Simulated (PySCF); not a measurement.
## One Si site, 4 surroundings

Gas-phase molecules, one conformer each, optimised by PBE0-D3(BJ)/def2-SVP. No frequency run checks that these structures are minima. Shifts by GIAO PBE0/pcSseg-2 against computed TMS. Core levels by delta-SCF with SCAN, pcX-2 on the ionised atom and pcseg-1 elsewhere, spin-free X2C (2p3/2 is the spin-free 2p value less a third of a first-order spin-orbit splitting); from the vacuum level. Excitations by CAM-B3LYP/def2-SVPD.

Q: Order these by the shift of Si (ppm), lowest first.
A. C[Si](C)(C)F (Si bonded to 3 C + 1 F)
B. C[Si](F)(F)F (Si bonded to 1 C + 3 F)
C. F[Si](F)(F)F (Si bonded to 4 F)
D. C[Si](C)(F)F (Si bonded to 2 C + 2 F)

A: C (-108.8), B (-48.9), D (13.8), A (38.9).

Q: Give the other values.

A: 
| structure (SMILES) | Si bonded to | shift of Si (ppm) | core level of Si (eV) | lowest singlet (eV) |
| --- | --- | --- | --- | --- |
| C[Si](C)(C)F | 3 C + 1 F | 38.9 | 107.12 | 8.21 |
| C[Si](F)(F)F | 1 C + 3 F | -48.9 | 110.05 | 9.63 |
| C[Si](C)(F)F | 2 C + 2 F | 13.8 | 108.46 | 8.48 |
| F[Si](F)(F)F | 4 F | -108.8 | 111.99 | 10.91 |

Timing: 12 timed runs behind this (inputs of 5 to 14 atoms) took 9.5 to 41 s of wall time each (median 19 s), on one thread of Arm Neoverse N1 or Intel Xeon 6975P-C. The hosts were shared with other jobs, which can slow a run.
